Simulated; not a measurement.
Reactions of CH$_{7}$ClO$_{2}$Si$_{2}$ (`O[SiH](O)C[SiH2]Cl`).

Calculated with an electronic-structure code (gas phase, PBE0-D4/def2-TZVP geometries, no zero-point term in ΔE). CBS: MP2 limit from def2 TZ/QZ plus the TZ coupled-cluster correction, frozen cores. This one scheme is used for every species. DFT in def2-TZVPP. Elements past krypton have def2 core potentials. For I outer-core shells are correlated without core-valence functions, which leaves a few kJ/mol of doubt a bond. Each species was taken in one conformer, which may not be the lowest.

```tsv
reaction	CCSD(T)/CBS(def2) (kJ/mol)
`O[SiH](O)C[SiH2]Cl` + `O[SiH](F)S` → `O[SiH](F)S[SiH2]Cl` + `C[SiH](O)O`	-46
`O[SiH](O)C[SiH2]Cl` + `N[SiH](F)F` → `O[SiH](O)N[SiH](F)F` + `C[SiH2]Cl`	-59
`O[SiH](O)C[SiH2]Cl` + `[SiH3]S` → `[SiH3]SC[SiH2]Cl` + `O[SiH2]O`	87
`O[SiH](O)C[SiH2]Cl` + `FI` → `O[Si](O)(F)C[SiH2]Cl` + HI	?
`O[SiH](O)C[SiH2]Cl` + `N[SiH2]CCl` → `O[SiH](O)CCl` + `N[SiH2]C[SiH2]Cl`	14
`O[SiH](O)C[SiH2]Cl` + `[AlH3]` → `O[SiH](O)[AlH2]` + `C[SiH2]Cl`	47
`O[SiH](O)C[SiH2]Cl` + `NCF` → `FCN[SiH2]Cl` + `C[SiH](O)O`	-33
`O[SiH](O)C[SiH2]Cl` + `CN[SiH2]Cl` → `CN([SiH2]Cl)[SiH2]Cl` + `C[SiH](O)O`	-47
`O[SiH](O)C[SiH2]Cl` + `O[SiH](O)S` → `O[SiH](O)S[SiH](O)O` + `C[SiH2]Cl`	?
`O[SiH](O)C[SiH2]Cl` + `N[SiH](O)O` → `O[SiH](O)N[SiH2]Cl` + `C[SiH](O)O`	?
```

(1) Fill in the missing values. (An estimate is asked.)

Largest T1 diagnostic: 0.013, for `O[SiH](O)[AlH2]`.

Answers

(1) Computed: `O[SiH](O)C[SiH2]Cl` + `FI` → `O[Si](O)(F)C[SiH2]Cl` + HI: -321.4 kJ/mol; `O[SiH](O)C[SiH2]Cl` + `O[SiH](O)S` → `O[SiH](O)S[SiH](O)O` + `C[SiH2]Cl`: -62.8 kJ/mol; `O[SiH](O)C[SiH2]Cl` + `N[SiH](O)O` → `O[SiH](O)N[SiH2]Cl` + `C[SiH](O)O`: -52.4 kJ/mol.

Wall times of runs on species here (2 to 13 atoms): PBE0-D4/def2-TZVPP single point (26 runs), 0.35 to 6 s each on 2 to 4 threads, plus one NVIDIA H100 GPU for 7 of the runs; PBE0-D4/def2-TZVP vibrational analysis (16 runs), 3.6 s to 2.5 min each on 2 to 4 threads. They ran on various AMD EPYC, Arm Neoverse and Intel Xeon processors (where recorded). Some hosts and some GPUs were shared, so the times are rough. The program was a development build.
